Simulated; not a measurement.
Coupled-cluster run, C$_{2}$H$_{2}$BrClSe (`ClC(=[Se])CBr`).

```yaml
crystal:
  periodic: [false, false, false]
  atoms:
    - {symbol: Cl, position_ang: [-1.394306, -1.593475, 0.316712]}
    - {symbol: C, position_ang: [0.116363, -0.824322, 0.045321]}
    - {symbol: Se, position_ang: [1.596515, -1.707627, -0.270638]}
    - {symbol: C, position_ang: [0.052701, 0.657899, 0.139154]}
    - {symbol: Br, position_ang: [-0.940737, 1.406153, -1.361596]}
    - {symbol: H, position_ang: [1.048690, 1.085803, 0.095515]}
    - {symbol: H, position_ang: [-0.479227, 0.975569, 1.035521]}
basis:
  gaussian: {orbitals: def2-TZVPP}
correlation: {method: ccsd_t}
output: {orbitals: {seedname: orbitals}}
```

```sh
$ dft run in.yaml --threads 2 --pin off --events-out ev --progress --plain --max-ram 22528MiB --backend cuda --devices 0, --max-vram 18GiB
```

Output of the program, abridged:

```
Functional definition: HF
1450 factors; integrals over basis functions are off by at most 9.9e-4 eV
mean field evaluation 1: about -149896.2043 eV, gradient 2.2e1 eV
mean field evaluation 2: about -149896.4851 eV, gradient 2.2e1 eV
mean field evaluation 4: about -149898.1730 eV, gradient 4.9e0 eV
mean field evaluation 8: about -149898.2706 eV, gradient 4.0e-1 eV
mean field evaluation 16: about -149898.2721 eV, gradient 1.9e-6 eV
mean field -149898.27214792 eV, -5508.6598967378 hartree, gradient 1.9e-6 eV, S^2 0.000000; 0 other end points of the search recorded, 0 dependent functions left out; unrestricted orbitals would lower it
25 core orbitals not correlated: weight in the atoms' cores, before any rotation towards them, 1.000 or more for the frozen orbitals, at most 0.000 for the correlated occupied ones
reference -149898.27214792 eV, -5508.6598967378 hartree; 25, 25 occupied and 178, 178 virtual orbitals, 1450 factors
second order -29.04305495 eV of doubles, -0.00000000 eV of singles
cycle   1  -28.71245725 eV  change    3.3e-1 eV  update   1.4e-1
cycle   2  -29.49723565 eV  change   -7.8e-1 eV  update   4.5e-2
cycle   3  -29.68273777 eV  change   -1.9e-1 eV  update   2.3e-2
cycle   4  -29.66222198 eV  change    2.1e-2 eV  update   7.3e-3
cycle   5  -29.65957503 eV  change    2.6e-3 eV  update   4.2e-3
cycle   6  -29.66202847 eV  change   -2.5e-3 eV  update   1.3e-3
cycle   7  -29.66160095 eV  change    4.3e-4 eV  update   6.9e-4
cycle   8  -29.66146663 eV  change    1.3e-4 eV  update   2.2e-4
cycle   9  -29.66163660 eV  change   -1.7e-4 eV  update   1.0e-4
cycle  10  -29.66159708 eV  change    4.0e-5 eV  update   4.3e-5
perturbative correction -1.38541194 eV, -0.0509129497 hartree
Total energy: -149929.31915693 eV, -5509.8008532747 hartree
```

It took 6 s on 2 threads of an AMD EPYC 7R13 on a shared host and a share of an NVIDIA H100 80 GB, with 1.1 GiB of host memory at the peak.

MP2 recovers 93.5 % of the CCSD(T) correlation energy and the triples give 4.5 %; T1 = 0.0121.
